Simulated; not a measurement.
`C[N](C)[GaH2]` + NH₃ → `[NH2][GaH2]` + dimethylamine at 600 K and 1 bar (ligand exchange at a Ga–N bond).

Computed with an electronic-structure code on PBE0-D4/def2-TZVP structures; ΔE is electronic, products minus reactants. CCSD(T)/CBS adds triple-zeta CCSD(T) − MP2 to the extrapolated MP2 energy (def2 sets, frozen cores). This one scheme is used for every species. For Ga outer-core shells are correlated without core-valence functions, which leaves a few kJ/mol of doubt a bond. Scalar relativity is left out up to krypton.

| species | CCSD(T)/CBS energy (Eh) | H − E (kJ/mol) | S (J/(mol·K)) |
| --- | --- | --- | --- |
| `C[N](C)[GaH2]` | -2059.55128 | 310.9 | 414.6 |
| NH₃ | -56.50880 | 112.4 | 219.5 |
| `[NH2][GaH2]` | -1981.05479 | 138.9 | 317.7 |
| `CNC` | -135.00321 | 284.6 | 333.5 |

H − E and S are ideal-gas, rigid-rotor, harmonic terms from PBE0-D4/def2-TZVP. 1 Eh = 2625.50 kJ/mol, R = 8.31446 J/(mol·K).

**Question.** By hand: ΔE, ΔH, ΔS and ΔG.

**Answer.** ΔE = (-1981.05479) + (-135.00321) − (-2059.55128) − (-56.50880) = 0.00208 Eh = 5.5 kJ/mol. Δ(H − E) = 138.9 + 284.6 − 310.9 − 112.4 = 0.2, so ΔH = 5.7 kJ/mol. ΔS = 317.7 + 333.5 − 414.6 − 219.5 = 17.1 J/(mol·K). ΔG = 5.7 − 600 × (17.1)/1000 = -4.6 kJ/mol.

**Question.** By hand: the equilibrium constant, and the temperature at which ΔG would vanish if ΔH and ΔS stayed fixed.

**Answer.** log₁₀ K = −ΔG/(RT ln 10) = 0.4. ΔG = 0 at ΔH/ΔS = 333 K, though so small a ΔH makes that figure unsure.

TΔS isn't small against ΔH here. The sign of ΔG lies within the doubt. A doubt of 5 kJ/mol in ΔE shifts log₁₀ K by 0.4 here. These are equilibria of isolated gas molecules and say nothing of rates. Largest T1 diagnostic: 0.015 (customary marks: 0.02 for closed shells, 0.045 for open ones).

Wall-clock times of runs on species here (4 to 12 atoms): PBE0-D4/def2-TZVP relaxation (4 runs), 2.3 to 25 s each; PBE0-D4/def2-TZVP vibrational analysis (4 runs), 7.5 s to 2.8 min each. They ran on 2 to 4 threads of various AMD EPYC and Arm Neoverse processors (where recorded). Some hosts were shared with other jobs. The program was a development build.
